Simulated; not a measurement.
Cl2Ga (SMILES [Cl][Ga+][Cl]), charge +1, singlet, geometry from GFN2-xTB (such geometries of metal compounds can be far from the true shape).

Input for the program:
Input:
```yaml
crystal:
  periodic: [false, false, false]
  atoms:
    - {symbol: Ga, position_ang: [0.00000000, 0.00000000, 0.00000000]}
    - {symbol: Cl, position_ang: [0.00000000, 0.00000000, 2.07019474]}
    - {symbol: Cl, position_ang: [-0.00000000, -0.00000000, -2.07019474]}
basis:
  gaussian:
    orbitals: 3-21G.json
hamiltonian:
  xc: pbe
  dispersion: d3bj
total_charge: 1
```
The basis file holds 3-21G in the JSON format of the Basis Set Exchange.

**Question.** What total energy does the program with PBE-D3BJ/3-21G give?

**Answer.** -2830.4664 Eh

**Question.** What is the computed number of basis functions (PBE-D3BJ/3-21G)?

**Answer.** 49
